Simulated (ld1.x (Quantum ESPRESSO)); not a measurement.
## LDA (PZ) TM dataset for Md, scalar-relativistic all-electron reference.

| Property | Result |
| --- | --- |
| Element | mendelevium |
| Generator | ld1.x (Quantum ESPRESSO) 7.5 |
| Type | norm-conserving Troullier–Martins (Kleinman–Bylander form) |
| Functional | LDA (PZ) |
| Relativity | scalar-relativistic |
| Frozen core | [Rn] |
| Valence charge | 15 |
| Reference configuration | 5f13 6d0 7s0 7p0 (charge +2) |
| Partial waves | 7s (bound, empty): rc 2.70 bohr; 7p (bound, empty): rc 3.45 bohr; 6d (bound, empty): rc 3.65 bohr; 5f (bound): rc 1.30 bohr |
| Local potential | all-electron potential smoothed inside 1.45 bohr (lloc = -2) |
| Core correction | none |

Poles of the logarithmic derivatives, all-electron (AE) and pseudo (PS). s: poles at -0.7, 3.0 (AE) and -0.7, 1.3, 4.3 (PS) Ry. p: poles at -3.0, 0.3, 4.5 (AE) and 0.2, 2.3 (PS) Ry. d: poles at -0.8, 2.0 (AE) and -0.8, 2.0 (PS) Ry. f: poles at 1.1, 4.5 (AE) and 1.1, 4.6 (PS) Ry. Test radius 3.97 bohr.

- Cutoffs needed: 180 Ry and 260 Ry (the cutoffs (Ry, on a coarse ladder) from which the occupation-weighted sum of valence levels, in a spherical-Bessel basis at the reference potential, stays within 10 and 1 mRy of its value at 400 Ry)
- Ghost test: ghost states, extra bound levels that the all-electron valence spectrum of the same l lacks: s at -106.9 eV, p at -57.5 eV; a true bound ghost makes a file unfit for plane-wave use (spherical-Bessel basis up to 400 Ry, 20 bohr box)
- Largest excitation error: -571 meV (all-electron minus pseudo) for 5f12 6d0 7s0 7p0, out of 7 test configurations

Run time: the run behind this took 4.6 s of wall time on one thread (processor not recorded).
